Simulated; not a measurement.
```yaml
crystal:
  periodic: [false, false, false]
  atoms:
    - {symbol: Zn, position_ang: [0.278664, -0.008152, 0.557807]}
    - {symbol: C, position_ang: [0.021895, -0.791482, 2.298701]}
    - {symbol: H, position_ang: [-1.057000, -0.877793, 2.539452]}
    - {symbol: H, position_ang: [0.498800, -0.165383, 3.080067]}
    - {symbol: H, position_ang: [0.468730, -1.805065, 2.348112]}
    - {symbol: O, position_ang: [0.671694, 0.802079, -0.989784]}
    - {symbol: C, position_ang: [-0.062686, 0.719714, -2.176861]}
    - {symbol: H, position_ang: [-1.112994, 1.103563, -2.093589]}
    - {symbol: H, position_ang: [-0.136330, -0.316316, -2.598676]}
    - {symbol: H, position_ang: [0.429236, 1.338835, -2.965230]}
basis:
  gaussian: {orbitals: cc-pVDZ}
magnetization: {spin_polarized: true, initial_magnetization: 0}
hamiltonian: {xc: {name: SPW92}}
output: {forces: true}
```

```sh
$ dft run in.yaml --threads 4 --pin off --events-out ev --progress --plain --max-ram 3916MiB
```

Shortened log:

```
Functional definition: SPW92
1335 factors; their error is unknown
mean field evaluation 1: about -52507.2990 eV, gradient 7.1e1 eV
mean field evaluation 2: about -52389.7126 eV, gradient 1.8e2 eV
mean field evaluation 4: about -52525.1408 eV, gradient 1.3e1 eV
mean field evaluation 8: about -52525.6782 eV, gradient 2.5e-1 eV
mean field evaluation 16: about -52525.6479 eV, gradient 1.8e-4 eV
mean field -52525.64788700 eV, -1930.2819566846 hartree, gradient 2.8e-5 eV, S^2 0.000000; 0 other end points of the search recorded, 0 dependent functions left out
reference -52525.64793187 eV, -1930.2819583332 hartree; 28, 28 occupied and 87, 87 virtual orbitals, 1335 factors
Total energy: -52525.64793187 eV, -1930.2819583332 hartree
Atom 0 at     0.278664    -0.008152     0.557807 Å, force     0.112361     0.123454    -0.132804 eV/Å
Atom 1 at     0.021895    -0.791482     2.298701 Å, force     0.079242     0.224884    -0.525136 eV/Å
Atom 2 at    -1.057000    -0.877793     2.539452 Å, force    -0.077366     0.026469    -0.050611 eV/Å
Atom 3 at     0.498800    -0.165383     3.080067 Å, force     0.043692     0.080329     0.011700 eV/Å
Atom 4 at     0.468730    -1.805065     2.348112 Å, force     0.041897    -0.052886    -0.063394 eV/Å
Atom 5 at     0.671694     0.802079    -0.989784 Å, force    -0.269511    -0.392674     0.598537 eV/Å
Atom 6 at    -0.062686     0.719714    -2.176861 Å, force    -0.068885    -0.041058     0.011339 eV/Å
Atom 7 at    -1.112994     1.103563    -2.093589 Å, force     0.028098     0.016798     0.059760 eV/Å
Atom 8 at    -0.136330    -0.316316    -2.598676 Å, force     0.044327    -0.014447     0.047635 eV/Å
Atom 9 at     0.429236     1.338835    -2.965230 Å, force     0.066145     0.029131     0.042974 eV/Å
Dipole moment:    -0.194021    -0.186618     0.157361 e Å
```

It took 1.8 s on 4 threads of Intel Xeon on a shared host.
